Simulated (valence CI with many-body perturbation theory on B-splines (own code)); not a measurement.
Missing levels of Pa⁸⁶⁺

Computed by configuration interaction combined with many-body perturbation theory (CI+MBPT): three valence electrons over a frozen Dirac-Fock core [He], a basis of 11 s, 11 p, 10 d, 8 f, 5 g, 2 h functions for each j, with the one-electron correlation potential Σ1, the two-electron term Σ2, the three-electron term Σ3, Breit, model QED; selected CI, second order for the rest, scaled by the run's own slope (own B-spline code, finite nucleus).

No measured spectrum was set against this ion. As an estimate, large intervals hold to a few tenths of a per cent, small ones and those within an open d or f shell to about a per cent.

```
                     Level   E (Ry)
        (2s^2 2p1/2) J=1/2     0.00
        (2s 2p1/2^2) J=1/2        ?
        (2s^2 2p3/2) J=3/2   284.71
(2s 2p1/2 2p3/2) J=3/2 [a]        ?
    (2s 2p1/2 2p3/2) J=5/2        ?
(2s 2p1/2 2p3/2) J=3/2 [b]   316.22
    (2s 2p1/2 2p3/2) J=1/2   316.23
     (2p1/2^2 2p3/2) J=3/2        ?
        (2s 2p3/2^2) J=5/2   591.54
        (2s 2p3/2^2) J=1/2        ?
        (2s 2p3/2^2) J=3/2   602.39
     (2p1/2 2p3/2^2) J=3/2        ?
     (2p1/2 2p3/2^2) J=5/2   627.21
     (2p1/2 2p3/2^2) J=1/2   633.15
           (2p3/2^3) J=3/2   914.75
           (2s^2 3s) J=1/2  1290.05
        (2s^2 3p1/2) J=1/2  1299.34
   (2s 2p1/2 3s) J=1/2 [a]  1309.65
       (2s 2p1/2 3s) J=3/2  1312.09
   (2s 2p1/2 3s) J=1/2 [b]  1315.47
```

Levels are named by their leading jj configuration (3d3/2^4 stands for four electrons in 3d with j = 3/2), which in mixed levels can hold well under half, so a name can repeat and another be missing. Letters in brackets count levels of one name in rising energy.

Question: The levels stand in rising order. What does the calculation give for the missing energies?

Answer: (2s 2p1/2^2) J=1/2 29.20; (2s 2p1/2 2p3/2) J=3/2 [a] 305.48; (2s 2p1/2 2p3/2) J=5/2 308.64; (2p1/2^2 2p3/2) J=3/2 346.05; (2s 2p3/2^2) J=1/2 602.35; (2p1/2 2p3/2^2) J=3/2 625.70.

Timing: the calculation behind this took 60 s of wall time on one thread of AMD EPYC 7R43 (Zen 3). The host was shared with other jobs, which can slow a run.
